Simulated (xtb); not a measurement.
xtb input:

```bash
xtb mol.xyz --gfn 2 --ohess tight --chrg -1 --uhf 0
```
mol.xyz:
```
9

O      1.99744221    -0.17595006     0.36761691
C      0.65359477     0.12414590     0.07388246
C      0.10527624     1.22621596    -0.48704529
C     -1.31272772     0.73177655    -0.54022761
C     -1.41966139    -0.52831364    -0.04935114
O     -0.18559806    -0.93853656     0.32987508
H      1.95561323    -0.75895793     1.17509481
H     -2.08127956     1.36800158    -0.99606407
H     -2.26605336    -1.15514383     0.06724649
```

Question: What final total energy does it print?

Answer: -18.31637 Eh (GFN2-xTB).
